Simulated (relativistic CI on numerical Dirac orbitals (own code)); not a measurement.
# One change at a time: Md LXIII

Base calculation: Dirac-Coulomb-Breit CI, orbitals from a KLI potential per configuration, model QED, unscaled Slater integrals.

Configuration list (outside the closed core [Ar] 3d10): 4s2.4p6.4d3, 4s2.4p6.4d2.4f, 4s2.4p5.4d4, 4s.4p6.4d4, 4s.4p6.4d3.4f, 4s2.4p6.4d.4f.5s, 4s2.4p6.4d2.5s, 4s2.4p6.4d2.5p, 4s2.4p6.4d2.5d, 4s2.4p5.4d3.5s, 4s2.4p6.4d.4f2, 4s2.4p6.4f3, 4s.4p6.4d.4f3, 4s2.4p6.4f2.5s, 4s2.4p6.4f2.5p, 4s2.4p6.4d.5s2, 4s2.4p6.4f.5s2, 4s.4p6.4d.4f.5s2, 4s2.4p6.5s2.5p. Double excitations out of closed p, d and f shells are left out; levels of such configurations are missing from the list, as are those of other unlisted configurations, and high levels can miss mixing partners. These lack a partner that the ground configuration has and come out too high: 4s2.4p6.4d2.5d, 4s2.4p5.4d3.5s.

The lowest level and the first level of each name with at least 55 % of one term (blank where a level has no safe partner in the second run):

| Level | Base (eV) | Shift (eV) |
| --- | --- | --- |
| 4s2.4p6.4d3 2D_3/2 | 0.000 | 0.000 |
| 4s2.4p6.4d3 4F_5/2 | 89.526 | +0.542 |
| 4s2.4p6.4d3 4P_1/2 | 96.316 | -0.118 |
| 4s2.4p6.4d3 4F_7/2 | 184.405 | +0.537 |
| 4s2.4p6.4d3 2P_1/2 | 192.202 | -0.162 |
| 4s2.4p6.4d3 2H_11/2 | 194.142 | -0.487 |
| 4s2.4p6.4d3 2F_7/2 | 198.968 | -0.903 |
| 4s2.4p6.4d2.4f 4I°_9/2 | 397.604 | +1.459 |
| 4s2.4p5.4d4 2K°_15/2 | 453.365 | +1.416 |

At this charge energies of transitions that change n are usually good to better than 1 %, and those within a shell (Δn = 0) to a few per cent.

(1) One thing was changed in a second run, which moved the levels as shown. Which?
A. QED terms removed
B. only the first 3 configurations
C. valence Slater integrals scaled by 0.9
D. Breit term removed
E. configuration mixing switched off

## Answers

(1) C. Valence Slater integrals scaled by 0.9. Scaling acts on the splittings between terms and on the mixing, and leaves the fine structure of pure LS terms nearly alone; in jj coupling it moves the levels of one term differently.

LS names give the leading component of a level, which can be under half, so a name can repeat, a term be missing and a line seem to break the LS rules.

Run times: of two timed runs behind this, the shorter took 2.8 s of wall time and the longer 2.9 s, on one thread of Arm Neoverse N1. The hosts were shared with other jobs.
